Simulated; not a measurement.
Coupled-cluster diagnostics for (MeBe-mu-H)2 (C₂H₈Be₂).

Geometry of the singlet (PBE0-D4/def2-TZVP):

```xyz
12

Be   -0.889   -0.467   -0.064
Be    0.896    0.455    0.053
C    -2.374   -1.258   -0.140
C     2.374    1.259    0.138
H    -0.150    0.158    1.062
H     0.158   -0.171   -1.073
H    -2.775   -1.332   -1.156
H    -3.136   -0.777    0.483
H    -2.281   -2.286    0.235
H     2.235    2.331   -0.057
H     3.097    0.904   -0.603
H     2.845    1.185    1.123
```

Correlated methods freeze 2 core orbitals.

**Question.** Estimate the CCSD(T) correlation energy, the shares of MP2 and (T), T1 and the reference's ⟨S²⟩ for: charge 0, singlet, own geometry in def2-TZVPP; and the rough time on 2 threads of Intel Xeon 6975P-C on a shared host.

**Answer.** 
```
                          state       basis  correlation (eV)  MP2 share (%)  (T) share (%)     T1  ⟨S²⟩ (pure)  wall time
charge 0, singlet, own geometry  def2-TZVPP           -16.593           87.9            2.9  0.008  0.00 (0.00)       29 s
```
Customary marks for T1 are 0.02 (closed shells), 0.045 (open shells) and about 0.05 (3d metals). T1 stays under 0.02 throughout.
